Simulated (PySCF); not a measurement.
A species of formula CH12OSSi5 has this rotational fingerprint, computed with PBE0/pcSseg-1 in PySCF (dipole) on a GFN2-xTB geometry, gas phase:

| Quantity | Value |
| --- | --- |
| Rotational constants | A = 1084, B = 451.1, C = 401.6 MHz |
| Dipole components | \|μa\| = 0.15 D, \|μb\| = 0.34 D, \|μc\| = 1.32 D |
| Inertial defect | -327.80 u·Å² |
| κ | -0.85 |

Problem. Which structure is it? (One computed conformer of each.)
A. `[CH3:1][S:2][Si@@H:3]1[SiH2:4][SiH2:5][SiH2:6][Si@@H:7]1[OH:8]` with C1–S2–Si3–Si4 -66°, Si6–Si7–O8–H -93°, S2–Si3–Si4–Si5 -92°, Si3–Si4–Si5–Si6 -13°, Si4–Si5–Si6–Si7 4°, Si5–Si6–Si7–O8 128°
B. `[CH3:1][S:2][Si@@H:3]1[SiH2:4][SiH2:5][Si@@H:6]1[O:7][SiH3:8]` with C1–S2–Si3–Si4 -67°, Si5–Si6–O7–Si8 -59°
C. `[CH3:1][O:2][Si@@H:3]1[SiH2:4][SiH2:5][SiH2:6][S:7][SiH2:8]1` with C1–O2–Si3–Si4 -56°, O2–Si3–Si4–Si5 -143°, Si3–Si4–Si5–Si6 28°, Si4–Si5–Si6–S7 -50°, Si5–Si6–S7–Si8 73°
D. `[CH3:1][S:2][Si@@H:3]1[SiH2:4][SiH2:5][SiH2:6][Si@H:7]1[OH:8]` with C1–S2–Si3–Si4 -68°, Si6–Si7–O8–H -68°, S2–Si3–Si4–Si5 -85°, Si3–Si4–Si5–Si6 -13°, Si4–Si5–Si6–Si7 -5°, Si5–Si6–Si7–O8 -79°
E. `[CH3:1][S:2][Si@@H:3]1[SiH2:4][SiH2:5][Si@H:6]1[O:7][SiH3:8]` with C1–S2–Si3–Si4 -67°, Si5–Si6–O7–Si8 44°, S2–Si3–Si4–Si5 -98°, Si3–Si4–Si5–Si6 -10°, Si4–Si5–Si6–O7 -94°, S2–Si3–Si6–Si5 98°
F. `[CH3:1][S:2][Si:3]1([OH:4])[SiH2:5][SiH2:6][SiH2:7][SiH2:8]1` with C1–S2–Si3–O4 177°, S2–Si3–O4–H 30°, S2–Si3–Si5–Si6 -141°, Si3–Si5–Si6–Si7 8°, Si5–Si6–Si7–Si8 0°, Si6–Si7–Si8–Si3 -7°

Solution. E. It is CS[Si@@H]1[SiH2][SiH2][Si@H]1O[SiH3], an asymmetric top, point group C1. The candidates at the same level (rigid rotor, commonest isotopes):

| SMILES | A (MHz) | B (MHz) | C (MHz) | μa (D) | μb (D) | μc (D) | Δ (u·Å²) | point group | rotor |
| --- | --- | --- | --- | --- | --- | --- | --- | --- | --- |
| CS[Si@@H]1[SiH2][SiH2][Si@@H]1O[SiH3] | 775.0 | 621.6 | 405.3 | 0.92 | 0.54 | 0.05 | -218.19 | C1 | asymmetric top |
| CS[Si@@H]1[SiH2][SiH2][Si@H]1O[SiH3] | 1084 | 451.1 | 401.6 | 0.15 | 0.34 | 1.32 | -327.80 | C1 | asymmetric top |
| CS[Si@@H]1[SiH2][SiH2][SiH2][Si@@H]1O | 860.3 | 605.3 | 414.6 | 1.03 | 1.53 | 0.37 | -203.28 | C1 | asymmetric top |
| CO[Si@@H]1[SiH2][SiH2][SiH2]S[SiH2]1 | 975.4 | 553.4 | 379.1 | 2.11 | 1.81 | 0.61 | -98.21 | C1 | asymmetric top |
| CS[Si]1(O)[SiH2][SiH2][SiH2][SiH2]1 | 992.5 | 512.8 | 443.5 | 0.28 | 0.50 | 0.74 | -355.29 | – | asymmetric top |
| CS[Si@@H]1[SiH2][SiH2][SiH2][Si@H]1O | 891.7 | 560.3 | 456.2 | 0.78 | 0.47 | 0.90 | -361.09 | C1 | asymmetric top |

`CS[Si@@H]1[SiH2][SiH2][SiH2][Si@@H]1O` has B 34 % too high; `CS[Si]1(O)[SiH2][SiH2][SiH2][SiH2]1` has B 14 % too high; `CS[Si@@H]1[SiH2][SiH2][Si@@H]1O[SiH3]` has B 38 % too high; `CS[Si@@H]1[SiH2][SiH2][SiH2][Si@H]1O` has B 24 % too high; `CO[Si@@H]1[SiH2][SiH2][SiH2]S[SiH2]1` has B 23 % too high. No structure here is proved a minimum.

Timing: 6 timed runs behind this (PBE0/pcSseg-1 NMR shielding; inputs of 20 atoms) needed 1.7 to 2.5 min of wall time each (median 2.1 min), on one thread of Arm Neoverse N1. The hosts were shared with other jobs, which can slow a run.
